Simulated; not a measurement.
`F[BH][GaH][F]` + `N=CCN` → `N=CC(N)BF` + `[F][GaH2]`  (formal exchange of groups at a B–Ga bond)

Gas-phase electronic energies from the program, PBE0-D4/def2-TZVP geometries. CBS: MP2 limit from def2 TZ/QZ plus the TZ coupled-cluster correction, frozen cores. DFT in def2-TZVPP. B3LYP here is the variant with VWN-RPA as its local correlation; programs differ in this. For Ga outer-core shells are correlated without core-valence functions, which leaves a few kJ/mol of doubt a bond. Scalar relativity is left out up to krypton. Each species was taken in one conformer, which may not be the lowest.

```
             level  ΔE (kcal/mol)
           ωB97X-V           -5.2
           ωB97M-V           -5.8
             B3LYP           -3.9
     HF/def2-TZVPP           -5.1
SCS-MP2/def2-TZVPP           -5.6
SCS-MP2/def2-QZVPP           -5.7
     MP2/CBS(def2)           -6.1
    CCSD/CBS(def2)           -4.6
```

Q: What does CCSD(T)/CBS give? (An estimate is asked.)

A: the program gave: -4.9 kcal/mol. The listed levels differ from it by -0.3, -0.9, 1.0, -0.2, -0.7, -0.8, -1.2, 0.3 kcal/mol.

Largest T1 diagnostic among the species: 0.015.

The D4 term adds −0.9 kcal/mol with B3LYP and −0.5 kcal/mol with PBE0; it sums over pairs of atoms, weighted by their polarisabilities, and B3LYP, whose exchange is more repulsive, gets the larger term.

CCSD(T)/CBS has its own doubt, a few kJ/mol and more with outer-core shells, so smaller differences from it don't rank the levels.

Wall-clock times of runs on species here (4 to 12 atoms): PBE0-D4/def2-TZVPP single point (4 runs), 2.5 to 3 s each on 2 to 4 threads; B97M-V/def2-TZVPP single point (3 runs), 4.1 to 10 s each on 2 threads; MP2/def2-QZVPP single point (3 runs), 18 to 38 s each on 2 to 4 threads; PBE0-D4/def2-TZVP vibrational analysis (3 runs), 27 s to 2 min each on 2 threads. The processor was Arm Neoverse V1 (where recorded). Some hosts were shared, and the program was a development build.
